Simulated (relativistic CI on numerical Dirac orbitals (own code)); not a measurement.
Rf⁵³⁺: q coefficients and field-shift factors

These numbers are calculated, not measured: Dirac-Coulomb-Breit CI, orbitals from a KLI potential per configuration, derivatives by finite differences, unscaled Slater integrals, QED left out (own radial code, finite nucleus).

Configuration list (outside the closed core [Ar] 3d10 4p6 4d10): 4s²4f⁵, 4s²4f⁴5s, 4s²4f³5s², 4s4f⁴5s², 4f⁵5s². Levels of other configurations are missing.

With x = (α/α₀)² − 1 an excitation energy changes as ω = ω₀ + qx; K = 2q/ω₀ is the relative enhancement. Terms are leading LS components, so labels can repeat. The field-shift factor is F = δν/δ⟨r²⟩ for the transition from the lowest level.

Lowest level 4s²4f⁵ ⁴G°5/2.

```
         Level  ω₀ (cm⁻¹)  q (cm⁻¹)  F (GHz/fm²)
 4s²4f⁵ ⁶H°7/2     187028    214000         45.5
 4s²4f⁵ ⁶H°5/2     201121    212100         45.8
 4s²4f⁵ ⁴F°3/2     209188    211700           46
 4s²4f⁵ ⁴D°1/2     228064    216900         47.8
4s²4f⁵ ²L°15/2     232821    199300         45.7
 4s²4f⁵ ²H°9/2     242865    220000         49.3
4s²4f⁵ ⁴I°11/2     256331    213300         48.8
4s²4f⁵ ²K°13/2     262485    212400         49.1
 4s²4f⁵ ²G°7/2     279413    235500         53.5
 4s²4f⁵ ²G°9/2     305221    232500         54.2
 4s²4f⁵ ²D°5/2     325273    224800         53.5
4s²4f⁵ ²H°11/2     336045    232200         55.6
 4s²4f⁵ ⁴P°3/2     348839    215900         53.1
```

At this charge energies of transitions that change n are usually good to better than 1 %, and those within a shell (Δn = 0) to a few per cent.

Q: Which transition from the lowest level has the largest |K|?

A: 4s²4f⁵ ⁶H°7/2 at 187028 cm⁻¹, K = 2.29.
